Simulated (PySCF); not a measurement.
## SMILES C(C)(=O)[C@@H]1C[NH2+][C@@H]1C, [C6H12NO]+, charge +1

Geometry:
| atom | x (Å) | y (Å) | z (Å) |
| --- | --- | --- | --- |
| C1 | 2.364 | -1.050 | -0.200 |
| C2 | 1.174 | -0.333 | 0.314 |
| O3 | 0.788 | -0.348 | 1.460 |
| C4 | 0.370 | 0.489 | -0.703 |
| C5 | -0.045 | 1.814 | -0.037 |
| N6 | -1.239 | 1.114 | 0.507 |
| C7 | -1.135 | 0.118 | -0.617 |
| C8 | -1.582 | -1.283 | -0.288 |
| H9 | 2.071 | -1.726 | -1.002 |
| H10 | 2.847 | -1.610 | 0.597 |
| H11 | 3.071 | -0.336 | -0.622 |
| H12 | 0.825 | 0.526 | -1.688 |
| H13 | -0.325 | 2.589 | -0.750 |
| H14 | 0.621 | 2.218 | 0.724 |
| H15 | -0.924 | 0.620 | 1.368 |
| H16 | -2.110 | 1.627 | 0.665 |
| H17 | -1.675 | 0.504 | -1.486 |
| H18 | -1.356 | -1.940 | -1.125 |
| H19 | -1.087 | -1.674 | 0.597 |
| H20 | -2.657 | -1.308 | -0.127 |

Total charge +1.

Method used: PySCF 2.14.0, TDDFT CAM-B3LYP/def2-SVPD circular dichroism and optical rotation, one conformer, gas phase. Geometry: GFN2-xTB.

The molecule is flexible and this is one conformer; a measurement averages over conformers.

(1) Draw the ECD and absorption spectra from the lowest 16 states, each a Gaussian of half-width 0.3 eV at 1/e height.

## Answers

(1) 
| E (eV) | λ (nm) | Δε (L mol⁻¹ cm⁻¹) | ε (L mol⁻¹ cm⁻¹) |
| --- | --- | --- | --- |
| 4.04 | 307 | +0.01 | 0.0671 |
| 4.19 | 296 | +0.06 | 0.277 |
| 4.34 | 286 | +0.14 | 0.692 |
| 4.49 | 276 | +0.21 | 1.05 |
| 4.64 | 267 | +0.19 | 0.966 |
| 4.79 | 259 | +0.11 | 0.539 |
| 4.94 | 251 | +0.04 | 0.182 |
| 5.09 | 244 | +0.01 | 0 |
| 5.24 | 237 | 0.00 | 0 |
| 5.39 | 230 | 0.00 | 0 |
| 5.54 | 224 | 0.00 | 0 |
| 5.69 | 218 | 0.00 | 0 |
| 5.84 | 212 | 0.00 | 0 |
| 5.99 | 207 | 0.00 | 0 |
| 6.14 | 202 | 0.00 | 0 |
| 6.29 | 197 | 0.00 | 0 |
| 6.44 | 193 | 0.00 | 0 |
| 6.59 | 188 | 0.00 | 0 |
| 6.74 | 184 | 0.00 | 0.0853 |
| 6.89 | 180 | -0.01 | 1.25 |
| 7.04 | 176 | -0.09 | 11.1 |
| 7.19 | 172 | -0.47 | 59.8 |
| 7.34 | 169 | -1.53 | 196 |
| 7.49 | 166 | -2.99 | 394 |
| 7.64 | 162 | -3.36 | 523 |
| 7.79 | 159 | -1.90 | 657 |
| 7.94 | 156 | -0.93 | 1310 |
| 8.09 | 153 | -4.01 | 2950 |
| 8.24 | 150 | -10.32 | 5150 |
| 8.39 | 148 | -15.08 | 7190 |
| 8.54 | 145 | -15.86 | 9150 |
| 8.69 | 143 | -10.67 | 10400 |
| 8.84 | 140 | -0.32 | 8880 |
| 8.99 | 138 | +5.59 | 5130 |
| 9.14 | 136 | +1.56 | 2380 |
| 9.29 | 133 | -6.51 | 1850 |
| 9.44 | 131 | -10.62 | 2250 |
| 9.59 | 129 | -7.19 | 2250 |
| 9.74 | 127 | +0.24 | 1750 |

Δε uses R in velocity form, ε uses f in length form. Only the states computed contribute, so the short-wavelength end is incomplete.

The PySCF run behind this (20 atoms in its input) took 2.7 min of wall time on one thread of Arm Neoverse V2, with a peak memory of 1.2 GiB. The host was shared with other jobs, which can slow a run.
